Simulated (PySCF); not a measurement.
**Finite-field polarisability of Pd²⁺ (palladium, charge +2)**

[Kr] 4d8, high-spin 3F determinant. Calculation: PySCF 2.14, in def2-TZVPPD with the def2 core potential (28 electrons) (6s4p3d2f1g, 56 functions); scalar relativity through the core potential. Frozen: 4s2 4p6. Energy changes in a uniform field (μhartree):

```csv
axis,F (au),HF,MP2,CCSD,CCSD(T)
x,0.0063,-98.919,-101.495,-101.270,-101.772
x,0.0126,-395.735,-406.049,-405.149,-407.157
y,0.0063,-98.919,-101.495,-101.270,-101.772
y,0.0126,-395.735,-406.049,-405.149,-407.157
z,0.0063,-98.919,-101.495,-101.270,-101.772
z,0.0126,-395.735,-406.049,-405.149,-407.157
```

(1) Derive α along x at CCSD(T) from the two fields.

(2) And the mean polarisability at each level?

## Answers

(1) With ΔE = −αF²/2 − γF⁴/24, α = −(16 ΔE(F) − ΔE(2F))/(6F²) = 5.128 bohr³.

(2) HF 4.984, MP2 5.114, CCSD 5.103, CCSD(T) 5.128 bohr³.
